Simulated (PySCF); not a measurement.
Numbering as in the mapped SMILES `[CH3:1][O:2][C:3](=[O:4])[c:5]1[cH:6][n:7][cH:8][n:9]1[SiH3:10]`. Hydrogens are named by the atom that carries them.

One conformer, one averaged value for each set of equivalent atoms, no solvent, relativity neglected. Geometry from PBE0-D3(BJ)/def2-SVP; KT3/pcSseg-1 with gauge-including orbitals; PySCF 2.14.0 with density-fitted response routines.

Scale: TMS for ¹³C (182.31 ppm), ¹H (31.32 ppm), ²⁹Si (365.51 ppm); ¹⁷O (329.03 ppm) vs H2O; ¹⁵N (262.01 ppm) vs NH3 (reference shieldings calculated alike).

| atoms | nucleus | count | δ (ppm) |
| --- | --- | --- | --- |
| C5 | ¹³C | 1 | 120.9 |
| Si10 | ²⁹Si | 1 | -55.0 |
| H(C6) | ¹H | 1 | 7.58 |
| C6 | ¹³C | 1 | 130.1 |
| C1 | ¹³C | 1 | 51.6 |
| C8 | ¹³C | 1 | 136.9 |
| N7 | ¹⁵N | 1 | 294.3 |
| H(C1) | ¹H | 3 | 3.85 |
| C3 | ¹³C | 1 | 155.1 |
| O4 | ¹⁷O | 1 | ? |
| H(Si10) | ¹H | 3 | ? |
| O2 | ¹⁷O | 1 | ? |
| N9 | ¹⁵N | 1 | 181.6 |
| H(C8) | ¹H | 1 | ? |

Task: Complete the table.

Result: 
- H(C8): 7.28 ppm, hydrogen on an aromatic CH between two ring heteroatoms; the ring current deshields protons in the ring plane
- H(Si10): 4.93 ppm, hydrogen on a silicon bonded to N
- O4: 364.7 ppm, ester carbonyl oxygen
- O2: 171.4 ppm, ester alkoxy oxygen

Shifts are as computed, not scaled to solution data. Of 1309 compounds with measured shifts, 239 miss one by over three times the rms of a fit or turn the order of signals round; such compounds aren't used in these exercises. Unscaled 17O shifts of doubly bonded oxygen tend to come out too high, by tens of ppm or more. Experimental scales use liquid or dissolved standards, which lie at an offset from isolated NH3 (liquid NH3: subtract about 20 ppm) and H2O (liquid H2O: subtract about 36 ppm). Unscaled 15N shifts of sp2 nitrogen come out 20 to 40 ppm too high even then.

Run time: the KT3/pcSseg-1 NMR shielding run behind this (18 atoms in its input) took 48 s (wall time) on one thread of Arm Neoverse V2, with a peak memory of 0.94 GiB. The host was shared with other jobs.
